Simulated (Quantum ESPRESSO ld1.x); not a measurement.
The numbers below are computed, except where a source is named.
Species: At3+. Configuration: [Xe] 4f14 5d9.5 6s2 6p2 5f0.5 (fractional occupations, a model configuration).

Level of theory: Dirac Kohn-Sham, relativistic LDA (MacDonald-Vosko exchange, VWN5 correlation), spin-unpolarised, spherical densities, point nucleus; open shells are shared between the two j in proportion to 2j + 1 (ld1.x of Quantum ESPRESSO 7.5).

Energy parts (eV):
total: -622104
kinetic: 731607
electron-nucleus: -1579273
Hartree: 235118
exchange-correlation: -9556

Orbitals (lengths in bohr, moments of r in powers of bohr; <r^-3> diverges for s and p1/2; r(max) is where P^2 peaks; r(90%) holds 90 % of the orbital's charge):
orbital      occ.  eigenvalue (eV)  <r^-3>      <r>    r(max)  r(90%)  small-component weight
1s1/2           2         -95077.1       -  0.01535  0.009342  0.0282                1.05e-01
2s1/2           2         -17267.5       -  0.06383   0.05478   0.100                2.45e-02
2p1/2           2         -16614.0       -  0.05218   0.03982  0.0875                2.46e-02
2p3/2           4         -14051.0   26310  0.06143   0.04786  0.0998                2.14e-02
3s1/2           2         -4241.24       -   0.1659    0.1541   0.244                8.30e-03
3p1/2           2         -3944.37       -   0.1564    0.1433   0.236                8.25e-03
3p3/2           4         -3365.85    6309   0.1733    0.1594   0.259                7.32e-03
3d3/2           4         -2882.00    1116   0.1500    0.1232   0.233                7.22e-03
3d5/2           6         -2759.62   897.0   0.1551    0.1276   0.240                6.98e-03
4s1/2           2         -1024.47       -   0.3642    0.3449   0.522                2.91e-03
4p1/2           2         -894.027       -   0.3642    0.3417   0.529                2.82e-03
4p3/2           4         -749.185    1588   0.3993    0.3742   0.578                2.45e-03
4d3/2           4         -537.344   257.9   0.4006    0.3636   0.596                2.25e-03
4d5/2           6         -510.186   202.2   0.4116    0.3734   0.611                2.16e-03
4f5/2           6         -232.765   46.55   0.4147    0.3249   0.653                1.81e-03
4f7/2           8         -226.270   43.96   0.4206    0.3293   0.662                1.78e-03
5s1/2           2         -219.158       -   0.7892    0.7377    1.12                8.42e-04
5p1/2           2         -172.231       -   0.8335    0.7675    1.19                7.54e-04
5p3/2           4         -142.239   325.7   0.9180    0.8416    1.32                6.37e-04
5d3/2         3.8         -75.0879   39.25    1.087    0.9464    1.61                4.55e-04
5d5/2         5.7         -71.0400   30.21    1.121    0.9739    1.66                4.30e-04
6s1/2           2         -49.0903       -    1.830     1.665    2.60                1.78e-04
6p1/2    0.666667         -37.0720       -    2.072     1.858    2.97                1.38e-04
6p3/2     1.33333         -32.6390   48.13    2.281     2.055    3.26                1.16e-04
5f5/2    0.214286         -14.7067   1.182    2.546     1.925    4.11                8.63e-05
5f7/2    0.285714         -14.5576   1.091    2.586     1.970    4.17                8.30e-05

The highest occupied level is 5f7/2 at -14.558 eV. The density falls to 0.001 e/bohr^3 at r = 3.89 bohr. Summed over all electrons, <r^2> = 49.19 bohr^2, which gives a Langevin (diamagnetic) susceptibility term of -39 x 10^-6 cm^3/mol.

The calculation behind this needed 0.87 s on one thread of Intel Xeon at 2.6 GHz. The host was shared with other jobs.
